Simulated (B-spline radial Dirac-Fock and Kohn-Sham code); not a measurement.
**The M4-N67N67 Auger spectrum of Cm⁶⁺**

System: curium as Cm⁶⁺, 1s2 2s2 2p6 3s2 3p6 3d10 4s2 4p6 4d10 4f14 5s2 5p6 5d10 5f4 6s2 6p6, inside a Watson sphere of charge -6 and radius 3 Å (a model of the Madelung potential; inside it an electron's potential energy is raised by 28.8 eV).

Input file task.json (cfg lists n, l and occupation; rrms is the nuclear radius in fm):

```json
{"items": [{
  "Z": 96,
  "q": 6,
  "cfg": [[1, 0, 2], [2, 0, 2], [2, 1, 6], [3, 0, 2], [3, 1, 6], [3, 2, 10], [4, 0, 2], [4, 1, 6], [4, 2, 10], [4, 3, 14], [5, 0, 2], [5, 1, 6], [5, 2, 10], [5, 3, 4], [6, 0, 2], [6, 1, 6]],
  "A": 247,
  "rrms": 5.8153,
  "watson": [-6, 3.0],
  "do": ["binding", "quiet", "double"]
}]}
```

Run with: `python xray_run.py task.json out`

These are calculated numbers from a B-spline atomic structure program; the model is multi-electron Dirac-Fock with separately optimised hole states, Breit and Lamb-shift corrections added in first order. The two-hole levels come from diagonalising the Coulomb interaction among the jj configurations; intensities are independent-particle Coulomb rates. Kinetic energies are from the vacuum level. Correlation and solid-state effects are left out. Open outer shells are spectators and are not coupled to the holes.

```
kinetic energy (eV)  J  leading jj holes (weight)  leading LS term (weight)  intensity (%)
             3123.7  0                N6N6 (0.94)                ¹S0 (0.67)            0.8
             3136.7  2                N6N6 (0.94)                ¹D2 (0.47)            4.4
             3142.1  4                N6N6 (0.99)                ³H4 (0.67)           20.5
             3145.9  1                N6N7 (1.00)                ³P1 (1.00)            0.5
             3147.7  6                N6N7 (0.97)                ¹I6 (0.95)           50.9
             3149.5  2                N6N7 (0.91)                ³P2 (0.57)            0.9
             3153.8  0                N7N7 (0.94)                ³P0 (0.67)            0.0
             3154.8  3                N6N7 (1.00)                ³F3 (1.00)            2.6
             3155.2  4                N6N7 (0.99)                ³F4 (0.36)            7.4
             3157.2  5                N6N7 (1.00)                ³H5 (1.00)           11.1
             3163.2  2                N7N7 (0.96)                ¹D2 (0.53)            0.3
             3168.9  4                N7N7 (1.00)                ³F4 (0.60)            0.2
             3170.5  6                N7N7 (0.97)                ³H6 (0.95)            0.2
```

The strongest line, by its leading LS label ¹I6, lies at 3147.7 eV. The mean weight of the leading component is 0.97 in jj and 0.73 in LS coupling, so jj labels describe these levels better.
